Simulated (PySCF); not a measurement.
Work out the structure from these simulated measurements.

Formula: C2H7Cl3GaN.

- Dipole: 6.51 D [CAM-B3LYP/def2-SVPD]
- 13C NMR: chemical shifts (computed TMS as zero) by class: 37.5 (2 C) ppm [GIAO B3LYP/pcSseg-1 (pcSseg-2 on Ga)]
- XPS: Cl2p3/2 205.2 (×3), C1s 292.8 (×2), N1s 407.4, Cl1s 2827.8 (×3) eV [ΔSCF SCAN, pcX-2 on the ionised atom, pcseg-1 elsewhere, spin-free X2C, 2p3/2 from a spin–orbit splitting computed afterwards within the 2p shell]
- Triplet: lowest triplet excitation (Tamm–Dancoff): 6.50 eV [TDA CAM-B3LYP/def2-SVPD]
- Rotational structure: rotational constants A, B, C: 1.009, 0.966, 0.848 GHz [PBE0-D3(BJ)/def2-SVP]
- 1H NMR: chemical shifts (computed TMS as zero) by class: 2.70 (6 H), 1.54 (1 H) ppm [GIAO B3LYP/pcSseg-1 (pcSseg-2 on Ga)]
- NMR, other nuclei: isotropic shieldings of nuclei other than C and H, by class: 201 (1 N), 940 (3 Cl), 1440 (1 Ga) ppm [GIAO B3LYP/pcSseg-1 (pcSseg-2 on Ga)]

The electronic properties come from PySCF, for the isolated species, density fitting. Levels stand in brackets. Isolated species at its PBE0-D3(BJ)/def2-SVP geometry, gas phase. The calculation (core ionisation apart) is non-relativistic and has no spin–orbit coupling, an omission that weighs most on gallium. NMR values are class means; diastereotopic atoms form classes of their own.

Q: Give a SMILES that accounts for the data.

A: 2 carbons fall into 1 class: carbon bonded to N and 3 H (37.5 ppm, 2 C). Hydrogen classes from least to most shielded: 6 H on 2 like atoms (carbon bonded to N and 3 H) (2.70 ppm, a mean of values up to 1.2 ppm apart in this geometry), 1 H on a nitrogen bonded to 2 C, Ga and H (1.54 ppm). The other shieldings belong to: 201 ppm, nitrogen bonded to 2 C, Ga and H; 940 ppm, chlorine bonded to Ga; 1440 ppm, gallium bonded to 3 Cl and N. The core levels belong to: Cl2p3/2 205.2 eV, chlorine bonded to Ga; C1s 292.8 eV, carbon bonded to N and 3 H; N1s 407.4 eV, nitrogen bonded to 2 C, Ga and H; Cl1s 2827.8 eV, chlorine bonded to Ga. One atom of each topological class was ionised and stands for its class. No core level of Ga was computed. By its constants the optimised geometry is an asymmetric top. Structure: Ga(NHMe2)Cl3 (`C[NH](C)->[Ga]([Cl])([Cl])[Cl]`). The assignments are read from this structure; whether some other isomer fits the data as well wasn't checked.

Time and hardware: 4 timed runs behind this (inputs of 14 atoms) needed 30 s to 2.4 min of wall time each, on one thread of Arm Neoverse V2. For example: B3LYP/pcSseg-1 Ga:pcSseg-2 NMR shielding, 30 s; TDDFT CAM-B3LYP/def2-SVPD, 73 s; PBE0-D3(BJ)/def2-SVP geometry optimisation, 2.4 min. This isn't a like-for-like benchmark. The hosts were shared with other jobs.
